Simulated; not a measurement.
Results of a calculation; reference values are marked as such.
Ac2.1+, configuration [Rn] 7s0.9 (fractional occupations, a model configuration). Code: a radial shooting solver on a logarithmic mesh with Libxc functionals. Model: Dirac Kohn-Sham, PBE, spin-unpolarised, spherical densities, finite nucleus; Fermi nuclear charge, rms radius 5.6697 fm.

X-ray form factor f0, the Fourier transform of the density (f0(0) = 86.9):

sin(theta)/lambda (1/angstrom)  f0 (electrons)
0.05                                    85.729
0.1                                     82.689
0.15                                    78.701
0.2                                     74.451
0.25                                    70.290
0.3                                     66.383
0.4                                     59.497
0.5                                     53.653
0.6                                     48.563
0.8                                     40.227
1                                       33.903
1.25                                    27.793
1.5                                     23.017
2                                       16.900

The run behind this took 0.15 s on one thread (processor not recorded).
